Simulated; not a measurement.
Computed order of ionisation of nobelium. At each step one electron was removed from each of the four highest sub-shells of the ion before, moves of one valence electron (up to charge 6) and the configuration listed by NIST were tried, and the lowest configuration was kept. Method: scalar-relativistic Kohn-Sham, r2SCAN, spin-polarised, spherical densities, finite nucleus; meta-GGA in the generalised Kohn-Sham scheme; Fermi nuclear charge, rms radius of each element as measured or else 0.836 A^(1/3) + 0.57 fm; computed with a radial shooting solver on a logarithmic mesh with Libxc functionals. Open shells are filled with parallel spins first.

No: lowest configuration found [Rn] 5f14 7s2; NIST configuration same; margin to the next tried (eV) 2.833; IE (eV) 6.436; NIST IE (eV) 6.626; kind exp.
No+: lowest configuration found [Rn] 5f14 7s1; NIST configuration same; margin to the next tried (eV) 3.924; IE (eV) 12.777; NIST IE (eV) 12.93; kind theory
No2+: lowest configuration found [Rn] 5f14; NIST configuration same; margin to the next tried (eV) 7.189; IE (eV) 28.588; NIST IE (eV) 25.8; kind semi-emp.
No3+: lowest configuration found [Rn] 5f13; NIST configuration same; margin to the next tried (eV) 13.768; IE (eV) 44.762; NIST IE (eV) 41.5; kind semi-emp.
No4+: lowest configuration found [Rn] 5f12; NIST configuration same; margin to the next tried (eV) 16.924; IE (eV) 62.229; NIST IE (eV) 60; kind theory
No5+: lowest configuration found [Rn] 5f11; NIST configuration same; margin to the next tried (eV) 14.520; IE (eV) 80.794; NIST IE (eV) 74; kind theory
No6+: lowest configuration found [Rn] 5f10; NIST configuration same; margin to the next tried (eV) 11.829; IE (eV) 100.32; NIST IE (eV) 97; kind theory
No7+: lowest configuration found [Rn] 5f9; NIST configuration same; margin to the next tried (eV) 8.893; IE (eV) 120.72; NIST IE (eV) 119; kind theory
No8+: lowest configuration found [Rn] 5f8; NIST configuration same; margin to the next tried (eV) 5.743; IE (eV) 141.90; NIST IE (eV) 140; kind theory
No9+: lowest configuration found [Rn] 5f7; NIST configuration same; margin to the next tried (eV) 2.403; IE (eV) 162.69; NIST IE (eV) 170; kind theory
No10+: lowest configuration found [Hg] 5f7 6p5; NIST configuration [Rn] 5f6 lies 9.350 eV higher; margin to the next tried (eV) 9.350; IE (eV) 178.50; NIST IE (eV) 187; kind theory
No11+: lowest configuration found [Hg] 5f7 6p4; NIST configuration differs (not computed); margin to the next tried (eV) 13.154; IE (eV) 193.89; NIST IE (eV) 216; kind theory
No12+: lowest configuration found [Hg] 5f7 6p3; NIST configuration differs (not computed); margin to the next tried (eV) 17.780; IE (eV) 220.61; NIST IE (eV) 246; kind theory
No13+: lowest configuration found [Hg] 5f7 6p2; NIST configuration same; margin to the next tried (eV) 11.468; IE (eV) 237.85; NIST IE (eV) 267; kind theory

Reference values: NIST Atomic Spectra Database (exp. = measured, semi-emp. = semi-empirical, theory = theoretical value adopted there). Open shells are spherical and high-spin; term and fine-structure splittings are not resolved. Spin-orbit splitting is averaged out at the scalar-relativistic level.

Beside tabulated values, note that scalar-relativistic runs lack spin-orbit coupling.

Cost: 15 timed runs behind this took 0.25 to 4 s of wall time each (median 0.31 s), on one thread (processor not recorded).
